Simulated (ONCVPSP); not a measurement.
**Cutoff test, Pu, ONCV**

plutonium, optimised norm-conserving Vanderbilt (ONCV), made with ONCVPSP 4.0.1 (LDA (Perdew-Zunger), non-relativistic). Core [Xe] 4f14, reference 5d10 5f6 6s2 6p6 7s2. Waves: 6s+7s: rc 2.50 bohr, ncon 4, nbas 8, qcut 5.1 1/bohr, 2 projectors; 6p: rc 2.85 bohr, ncon 4, nbas 7, qcut 5.8 1/bohr, 2 projectors, debl 2.1 Ha; 5d: rc 1.35 bohr, ncon 5, nbas 10, qcut 10.2 1/bohr, 2 projectors, debl 0.7 Ha; 5f: rc 1.05 bohr, ncon 4, nbas 8, qcut 11.7 1/bohr, 2 projectors, debl 0.6 Ha. Local part: polynomial inside 1.00 bohr (lpopt 5, dvloc0 1 Ha). Core correction: none.

In the d channel the program set the typed energies aside and used -4.070, 0.250 Ha.

For each optimised wave give the share of its norm inside rc, the residual kinetic energy above qcut (Ha) and the cutoffs (Ha) for errors of 10, 1, 0.1 and 0.01 mHa per electron.

```csv
wave,norm inside rc,residual KE,10 mHa,1 mHa,0.1 mHa,0.01 mHa
6s,0.931,1.1e-06,6.6,8.8,10.5,11.7
7s,0.053,8.7e-07,4.8,7.8,9.9,11.4
6p,0.924,2.9e-08,3.4,7.5,10.5,12.6
p projector 2,0.263,3.6e-08,4.5,10.6,12.8,14.3
5d,0.947,4.9e-05,37.6,44.5,50.0,93.3
d projector 2,0.020,5.1e-06,27.2,36.8,44.4,50.4
5f,0.426,7.6e-04,54.9,66.9,202.8,249.3
f projector 2,0.015,3.3e-05,34.5,50.5,63.4,78.2
```

The occupied waves need 67 Ha and 203 Ha for 1 and 0.1 mHa. Note: ghosts flagged at negative energy: s at -447.8 eV, p at -155.1 eV; GHOST(+) flagged for s at 75.8 eV. A true bound ghost makes a file unfit for plane-wave use.

Timing: the ONCVPSP run behind this took 7.3 s of wall time on one thread (processor not recorded).
